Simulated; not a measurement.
`O/C=[N]/[ZnH]` + H₂ → `[ZnH2]` + `N=CO` at 700 K and 1 bar (hydrogenolysis of a Zn–N bond).

Gas-phase electronic energies from the program, PBE0-D4/def2-TZVP geometries. CCSD(T)/CBS adds triple-zeta CCSD(T) − MP2 to the extrapolated MP2 energy (def2 sets, frozen cores). This one scheme is used for every species. Scalar relativity is left out up to krypton. One conformer a species, not always the lowest.

```json
{"species": "`O/C=[N]/[ZnH]`", "CCSD(T)/CBS energy (Eh)": "-1948.09320", "H − E (kJ/mol)": "165.9", "S (J/(mol·K))": "389.2"}
{"species": "H₂", "CCSD(T)/CBS energy (Eh)": "-1.17544", "H − E (kJ/mol)": "46.8", "S (J/(mol·K))": "155.3"}
{"species": "`[ZnH2]`", "CCSD(T)/CBS energy (Eh)": "-1779.54550", "H − E (kJ/mol)": "57.4", "S (J/(mol·K))": "237.3"}
{"species": "`N=CO`", "CCSD(T)/CBS energy (Eh)": "-169.71775", "H − E (kJ/mol)": "160.4", "S (J/(mol·K))": "306.3"}
```

H − E and S are ideal-gas, rigid-rotor, harmonic terms from PBE0-D4/def2-TZVP, for one conformer and one mirror image of each species. The MP2-based limit puts H₂ 0.8 mEh under its directly extrapolated value; such offsets cancel only in part. 1 Eh = 2625.50 kJ/mol, R = 8.31446 J/(mol·K).

Task: By hand: ΔE, ΔH, ΔS and ΔG.

Result: ΔE = (-1779.54550) + (-169.71775) − (-1948.09320) − (-1.17544) = 0.00539 Eh = 14.2 kJ/mol. Δ(H − E) = 57.4 + 160.4 − 165.9 − 46.8 = 5.1, so ΔH = 19.3 kJ/mol. ΔS = 237.3 + 306.3 − 389.2 − 155.3 = -0.9 J/(mol·K). ΔG = 19.3 − 700 × (-0.9)/1000 = 19.9 kJ/mol.

Task: By hand: the equilibrium constant, and the temperature at which ΔG would vanish if ΔH and ΔS stayed fixed.

Result: log₁₀ K = −ΔG/(RT ln 10) = -1.5. ΔH and −TΔS have one sign here, so there is no such temperature. One of them is within its doubt of zero, so this could turn.

The number of gas molecules stays the same, so ΔS is small and ΔH decides. A doubt of 5 kJ/mol in ΔE shifts log₁₀ K by 0.4 here. Other conformers and mirror images would add mixing entropy, several J/(mol·K) or more a flexible species. These are equilibria of isolated gas molecules and say nothing of rates. Largest T1 diagnostic: 0.017 (customary marks: 0.02 for closed shells, 0.045 for open ones).

Wall times of runs on species here (2 to 7 atoms): PBE0-D4/def2-TZVP relaxation (4 runs), 0.15 to 27 s each; PBE0-D4/def2-TZVP vibrational analysis (4 runs), 0.15 to 69 s each. They ran on 2 threads of Arm Neoverse V2 or Intel Xeon 6975P-C (where recorded). Some hosts were shared, so the times are rough. The program was a development build.
